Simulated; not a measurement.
Species: Lv I. Configuration: [Rn] 5f14 6d10 7s2 7p2 6f2 (a chosen configuration; the ground configuration is not known).

Calculated with a radial shooting solver on a logarithmic mesh with Libxc functionals: Dirac Kohn-Sham, XLYP, spin-unpolarised, spherical densities, finite nucleus; open shells fill j = l - 1/2 first; Fermi nuclear charge, rms radius 6.12 fm (estimated from 0.836 A^(1/3) + 0.57 fm).

Energy parts (eV):
total: -1421606.42
kinetic: 2120422.99
electron-nucleus: -4019508.97
Hartree: 498184.89
exchange-correlation: -20705.32

Orbitals (lengths in bohr, moments of r in powers of bohr):
[
 {"orbital": "1s1/2", "occ.": "2", "eigenvalue (eV)": "-211014.3", "<1/r>": "204.4"},
 {"orbital": "2s1/2", "occ.": "2", "eigenvalue (eV)": "-43663.97", "<1/r>": "55.60"},
 {"orbital": "2p1/2", "occ.": "2", "eigenvalue (eV)": "-42738.08", "<1/r>": "57.03"},
 {"orbital": "2p3/2", "occ.": "4", "eigenvalue (eV)": "-29415.66", "<1/r>": "30.00"},
 {"orbital": "3s1/2", "occ.": "2", "eigenvalue (eV)": "-11810.26", "<1/r>": "19.23"},
 {"orbital": "3p1/2", "occ.": "2", "eigenvalue (eV)": "-11317.82", "<1/r>": "19.46"},
 {"orbital": "3p3/2", "occ.": "4", "eigenvalue (eV)": "-8076.306", "<1/r>": "12.29"},
 {"orbital": "3d3/2", "occ.": "4", "eigenvalue (eV)": "-7266.822", "<1/r>": "12.19"},
 {"orbital": "3d5/2", "occ.": "6", "eigenvalue (eV)": "-6740.221", "<1/r>": "11.21"},
 {"orbital": "4s1/2", "occ.": "2", "eigenvalue (eV)": "-3446.325", "<1/r>": "8.118"},
 {"orbital": "4p1/2", "occ.": "2", "eigenvalue (eV)": "-3195.895", "<1/r>": "8.099"},
 {"orbital": "4p3/2", "occ.": "4", "eigenvalue (eV)": "-2261.320", "<1/r>": "5.671"},
 {"orbital": "4d3/2", "occ.": "4", "eigenvalue (eV)": "-1864.239", "<1/r>": "5.504"},
 {"orbital": "4d5/2", "occ.": "6", "eigenvalue (eV)": "-1719.733", "<1/r>": "5.154"},
 {"orbital": "4f5/2", "occ.": "6", "eigenvalue (eV)": "-1200.152", "<1/r>": "4.946"},
 {"orbital": "4f7/2", "occ.": "8", "eigenvalue (eV)": "-1157.136", "<1/r>": "4.816"},
 {"orbital": "5s1/2", "occ.": "2", "eigenvalue (eV)": "-937.6614", "<1/r>": "3.753"},
 {"orbital": "5p1/2", "occ.": "2", "eigenvalue (eV)": "-822.1534", "<1/r>": "3.669"},
 {"orbital": "5p3/2", "occ.": "4", "eigenvalue (eV)": "-547.4216", "<1/r>": "2.730"},
 {"orbital": "5d3/2", "occ.": "4", "eigenvalue (eV)": "-377.2690", "<1/r>": "2.532"},
 {"orbital": "5d5/2", "occ.": "6", "eigenvalue (eV)": "-339.4589", "<1/r>": "2.387"},
 {"orbital": "6s1/2", "occ.": "2", "eigenvalue (eV)": "-196.5481", "<1/r>": "1.701"},
 {"orbital": "6p1/2", "occ.": "2", "eigenvalue (eV)": "-152.3940", "<1/r>": "1.598"},
 {"orbital": "5f5/2", "occ.": "6", "eigenvalue (eV)": "-136.3413", "<1/r>": "2.045"},
 {"orbital": "5f7/2", "occ.": "8", "eigenvalue (eV)": "-127.8105", "<1/r>": "1.991"},
 {"orbital": "6p3/2", "occ.": "4", "eigenvalue (eV)": "-89.6598", "<1/r>": "1.197"},
 {"orbital": "6d3/2", "occ.": "4", "eigenvalue (eV)": "-37.2689", "<1/r>": "0.9605"},
 {"orbital": "6d5/2", "occ.": "6", "eigenvalue (eV)": "-31.6806", "<1/r>": "0.8934"},
 {"orbital": "7s1/2", "occ.": "2", "eigenvalue (eV)": "-28.9947", "<1/r>": "0.6724"},
 {"orbital": "7p1/2", "occ.": "2", "eigenvalue (eV)": "-18.1784", "<1/r>": "0.5728"},
 {"orbital": "7p3/2", "occ.": "0", "eigenvalue (eV)": "-10.7075", "<1/r>": "0.4193"},
 {"orbital": "7d3/2", "occ.": "0", "eigenvalue (eV)": "-2.9203", "<1/r>": "0.2468"},
 {"orbital": "7d5/2", "occ.": "0", "eigenvalue (eV)": "-2.6498", "<1/r>": "0.2307"},
 {"orbital": "6f5/2", "occ.": "2", "eigenvalue (eV)": "-0.4177", "<1/r>": "0.1229"},
 {"orbital": "6f7/2", "occ.": "0", "eigenvalue (eV)": "-0.4127", "<1/r>": "0.1210"}
]

The highest occupied level is 6f5/2 at -0.418 eV. The configuration is held as typed, so some empty levels lie below it. The density falls to 0.001 e/bohr^3 at r = 4.07 bohr. The electron density at the nucleus is 5.055e+07 e/bohr^3. Summed over all electrons, <r^2> = 317.6 bohr^2, which gives a Langevin (diamagnetic) susceptibility term of -252 x 10^-6 cm^3/mol.

Run time: the calculation behind this took 0.54 s on one thread of Intel Xeon Platinum 8259CL. The host was shared, so the time is rough.
